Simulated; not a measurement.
Total energies of CH3BBrFO, SMILES `BOC(F)Br`.

```csv
atom,x (Å),y (Å),z (Å)
B1,-0.287,-1.247,-0.590
O2,-0.572,0.072,-0.449
C3,0.233,0.898,0.286
F4,0.506,1.986,-0.446
Br5,-0.686,1.454,1.912
H6,0.693,-1.697,-0.069
H7,-1.049,-1.885,-1.244
H8,1.163,0.420,0.599
```

The species carries charge 0 and has multiplicity 1. Correlated methods include outer-core shells of Br, which these sets cover unevenly. Scalar relativity is left out up to krypton. All single points use the PBE0-D4/def2-TZVP geometry. It is one conformer, not always the lowest. Basis def2-TZVPP.

RPA on PBE orbitals: Hartree–Fock energy of these orbitals -2811.07608 Eh, correlation -1.58388 Eh (frozen core).

| functional | energy without D4 (Eh) | D4 term (kJ/mol) |
| --- | --- | --- |
| LDA (SPW92) | -2808.73035 | – |
| PBE | -2813.44993 | -15.1 |
| revPBE | -2813.80237 | -49.0 |
| BLYP | -2814.08086 | -33.9 |
| r2SCAN | -2813.97058 | -3.6 |
| B97M-V | -2813.59136 | – |
| PBE0 | -2813.54702 | -12.7 |
| B3LYP | -2814.13935 | -24.5 |
| r2SCANh | -2813.95704 | -3.8 |
| r2SCAN0 | -2813.93818 | -4.3 |
| HSE06 (plane-wave form) | -2813.54032 | -11.8 |
| BHLYP | -2813.98639 | -18.2 |
| CAM-B3LYP | -2814.14802 | -12.9 |
| LC-ωPBE | -2813.60177 | – |
| ωB97X-V | -2813.79341 | – |
| ωB97M-V | -2813.88538 | – |
| B2PLYP | -2813.56014 | – |
| PBE-QIDH | -2813.20594 | – |

B3LYP takes the VWN-RPA correlation (the form of Gaussian; ORCA's B3LYP/G). HSE06 is the plane-wave form, built on full-range PBE exchange. The double hybrids freeze the cores in their second-order part.

LC-ωPBE has ω = 0.4 bohr⁻¹.

Wall-clock times of runs on this molecule (8 atoms): LC-wPBE/def2-TZVPP single point, 1.9 s; PBE0-D4/def2-TZVPP single point, 2.1 s; wB97X-V/def2-TZVPP single point, 5.5 s; wB97M-V/def2-TZVPP single point, 8 s; PBE0-D4/def2-TZVP relaxation, 29 s; PBE0-D4/def2-TZVP vibrational analysis, 87 s. They ran on 4 threads of Arm Neoverse V2. The hosts were shared, and the program was a development build.
